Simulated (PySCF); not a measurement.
Spectrum to structure. The calculation used TDDFT B3LYP/def2-SVPD, vertical, gas phase, core orbitals frozen in the response in PySCF 2.14.0, density-fitted response routines. Geometries: PBE0-D3(BJ)/def2-SVP, one conformer each.

```csv
state,E (eV),λ (nm),f
S1,5.39,229.9,0.0020
S2,5.58,222.1,0.0070
S3,5.61,221.1,0.0074
S4,6.44,192.4,0.023
S5,6.50,190.8,0.216
S6,6.77,183.2,0.0025
S7,6.88,180.2,0.060
S8,6.93,178.8,0.0027
S9,7.00,177.0,0.014
S10,7.10,174.7,0.021
```

**Question.** Which structure fits? All have the formula C6H11NSi2.
A. `[SiH3]N([SiH3])[C@@]12[C@@H]3[C@H]4[C@@H]3[C@@H]1[C@H]42`
B. `N#C/C=C/C[SiH2]/C=C\[SiH3]`
C. `[SiH2](c1ccc(cc1)[SiH3])N`
D. `CC(C)[Si@@H](C#N)C#C[SiH3]`
E. `N[SiH2][SiH2]c1ccccc1`

**Answer.** D. Its S1 lies at 5.39 eV; the nearest of the others has S1 at 5.65 eV. S1 is HOMO→LUMO (45%), HOMO→LUMO+1 (24%), HOMO-1→LUMO (16%). Löwdin shares by element: HOMO carbon 65% or more, silicon 9% or more (atoms not listed hold the other 26%); LUMO carbon 46% or more, silicon 24% (atoms not listed hold the other 30%). At the same level the other candidates give, for their lowest levels:
- `N[SiH2][SiH2]c1ccccc1`: 5.13 eV (f 0.007); 5.23 eV (f 0.110); 5.62 eV (f 0.008); 5.70 eV (f 0.103); 5.76 eV (f 0.008); T1 4.00 eV; HOMO -6.82, LUMO -0.97 eV
- `[SiH3]N([SiH3])[C@@]12[C@@H]3[C@H]4[C@@H]3[C@@H]1[C@H]42`: 5.65 eV (f 0.007); 5.68 eV (f 0.012); 5.94 eV (f 0.002); 5.98 eV (f 0.004); 6.24 eV (f 0.001); T1 5.47 eV; HOMO -6.44, LUMO 0.04 eV
- `N#C/C=C/C[SiH2]/C=C\[SiH3]`: 5.13 eV (f 0.081); 5.40 eV (f 0.135); 5.65 eV (f 0.060); 5.68 eV (f 0.063); 6.08 eV (f 0.025); T1 3.53 eV; HOMO -7.39, LUMO -1.73 eV
- `N[SiH2]c1ccc([SiH3])cc1`: 5.07 eV (f 0.006); 5.27 eV (f 0.045); 5.58 eV (f 0.212); 5.83 eV (f 0.005); 6.05 eV (f 0.009); T1 3.92 eV; HOMO -7.09, LUMO -1.21 eV

Conformer computed: `[CH3:1][CH:2]([CH3:3])[Si@@H:4]([C:5]#[N:6])[C:7]#[C:8][SiH3:9]`: C1–C2–Si4–C5 -57°.
Triplets come from the Tamm–Dancoff approximation.

Without π bonds the low states are Rydberg-like; a valence basis with one diffuse set may place them up to an eV too high.

Run times: 5 timed runs behind this (TDDFT B3LYP/def2-SVPD; inputs of 20 atoms) needed 4.1 to 17 min of wall time each (median 7.6 min), on one thread of various AMD EPYC and Arm Neoverse processors. The hosts were shared, so the times are rough.
